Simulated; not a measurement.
F III, configuration [He] 2s1 2p3 3s1 (not the ground configuration).

Calculated with a radial shooting solver on a logarithmic mesh with Libxc functionals: Dirac Kohn-Sham, exchange-only LDA, spin-unpolarised, spherical densities, finite nucleus; open shells are shared between the two j in proportion to 2j + 1; Fermi nuclear charge, rms radius 2.8976 fm.

Energy parts (eV):
total: -2571.897
kinetic: 2576.779
electron-nucleus: -5870.206
Hartree: 924.802
exchange: -203.272

Orbitals (lengths in bohr, moments of r in powers of bohr; r(max) is where P^2 peaks):
| orbital | occ. | eigenvalue (eV) | <r^4> | r(max) | <r> | small-component weight |
|---|---|---|---|---|---|---|
| 1s1/2 | 2 | -720.7372 | 0.004655 | 0.1148 | 0.1770 | 9.81e-04 |
| 2s1/2 | 1 | -77.3318 | 1.614 | 0.7242 | 0.8921 | 1.41e-04 |
| 2p1/2 | 1 | -59.2627 | 1.694 | 0.6277 | 0.8460 | 1.28e-04 |
| 2p3/2 | 2 | -59.1656 | 1.702 | 0.6286 | 0.8472 | 1.28e-04 |
| 3s1/2 | 1 | -18.4519 | 110.4 | 2.438 | 2.731 | 2.94e-05 |

The highest occupied level is 3s1/2 at -18.452 eV. Summed over all electrons, <r^2> = 12.21 bohr^2, which gives a Langevin (diamagnetic) susceptibility term of -9.67 x 10^-6 cm^3/mol.

The run behind this needed 0.04 s of wall time on one thread of Arm Neoverse V2. The host was shared with other jobs.
